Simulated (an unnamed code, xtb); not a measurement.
C4H5Cl2N: which of two isomers lies lower

Structure a: `N#CCCC(Cl)Cl`, a singlet. Structure b: `[H]/N=C\C(Cl)(Cl)C=C`, a singlet. Both are isolated molecules in the gas phase, relaxed with PBE-D3(BJ)/def2-SVP, each in the lowest conformer that the search found.

a (Å):

```json
{"atom": "C", "x (Å)": "-0.9071", "y (Å)": "-1.0709", "z (Å)": "2.2653"}
{"atom": "C", "x (Å)": "-0.2776", "y (Å)": "-0.1476", "z (Å)": "1.3260"}
{"atom": "C", "x (Å)": "0.8294", "y (Å)": "0.6959", "z (Å)": "1.9800"}
{"atom": "C", "x (Å)": "1.5043", "y (Å)": "1.6680", "z (Å)": "1.0222"}
{"atom": "Cl", "x (Å)": "2.3265", "y (Å)": "0.7951", "z (Å)": "-0.3232"}
{"atom": "Cl", "x (Å)": "0.3288", "y (Å)": "2.8723", "z (Å)": "0.3772"}
{"atom": "N", "x (Å)": "-1.3997", "y (Å)": "-1.8048", "z (Å)": "3.0335"}
{"atom": "H", "x (Å)": "-1.0536", "y (Å)": "0.5224", "z (Å)": "0.8988"}
{"atom": "H", "x (Å)": "0.1461", "y (Å)": "-0.7248", "z (Å)": "0.4769"}
{"atom": "H", "x (Å)": "1.6161", "y (Å)": "0.0351", "z (Å)": "2.3992"}
{"atom": "H", "x (Å)": "0.4126", "y (Å)": "1.2868", "z (Å)": "2.8217"}
{"atom": "H", "x (Å)": "2.2908", "y (Å)": "2.2523", "z (Å)": "1.5324"}
```

b (Å):

```xyz
12

C    -0.0469   -0.4339   -1.5717
C    -0.5006    0.3716   -0.5993
C     0.1343    0.5911    0.7466
C    -0.7294   -0.0256    1.8606
Cl    1.7597   -0.1888    0.8922
Cl    0.3025    2.3820    1.0064
N    -1.3415    0.5624    2.8054
H    -0.6097   -0.5485   -2.5101
H     0.8980   -0.9867   -1.4585
H    -1.4474    0.9268   -0.7145
H    -0.7947   -1.1303    1.7553
H    -1.1579    1.5855    2.7438
```

Quicker runs give these differences E(b) − E(a): GFN2-xTB +18.5 kcal/mol; HF/STO-3G +54.5 kcal/mol (at GFN2-xTB geometries); r2SCAN-D4/def2-SVP +22.7 kcal/mol (at GFN2-xTB geometries).

Problem. Estimate E(b) − E(a) at the level CCSD(T)/def2-SVP + ΔMP2/def2-TZVPP.

Solution. Calculated at CCSD(T)/def2-SVP + ΔMP2/def2-TZVPP: E(b) − E(a) = +24.2 kcal/mol, so structure a lies lower.

Level by level:

```
                             level             geometry  E(b) − E(a) (kcal/mol)  departure from the last row (kcal/mol)  job, with rough time for the two
                          GFN2-xTB             GFN2-xTB                     +18.5                                    −5.7                      optimisation
                         HF/STO-3G             GFN2-xTB                     +54.5                                   +30.2              single point, 0.36 s
                r2SCAN-D4/def2-SVP             GFN2-xTB                     +22.7                                    −1.6               single point, 3.7 s
               PBE-D3(BJ)/def2-SVP  PBE-D3(BJ)/def2-SVP                     +20.8                                    −3.5                optimisation, 19 s
                       HF/def2-SVP  PBE-D3(BJ)/def2-SVP                     +30.0                                    +5.8           part of the CCSD(T) run
                      MP2/def2-SVP  PBE-D3(BJ)/def2-SVP                     +29.8                                    +5.6           part of the CCSD(T) run
                  CCSD(T)/def2-SVP  PBE-D3(BJ)/def2-SVP                     +26.1                                    +1.9                      single point
CCSD(T)/def2-SVP + ΔMP2/def2-TZVPP  PBE-D3(BJ)/def2-SVP                     +24.2                                                        single point, 52 s
```

As drawn, b has 1 N–H, 1 C=N, 1 C=C in place of 1 C≡N, 1 C–C, 1 C–H.

The levels shown agree on the order. The largest departure from CCSD(T)/def2-SVP + ΔMP2/def2-TZVPP is that of HF/STO-3G, 30.2 kcal/mol. The last row adds to CCSD(T) the change of the MP2 difference between the two basis sets, here −1.9 kcal/mol.

With thermal terms from frequencies at re-optimised GFN2-xTB minima (ideal gas, soft modes damped towards free rotors, one conformer each, 298.15 K, 1 atm): on the last row, ΔE + ΔZPE = +22.9, ΔH = +23.2, ΔG = +23.0 kcal/mol.

The correlated steps freeze 15 core orbitals. Run with the unnamed code, xtb 6.7.1; the last row on 4 threads of Arm Neoverse V1 on a shared host.
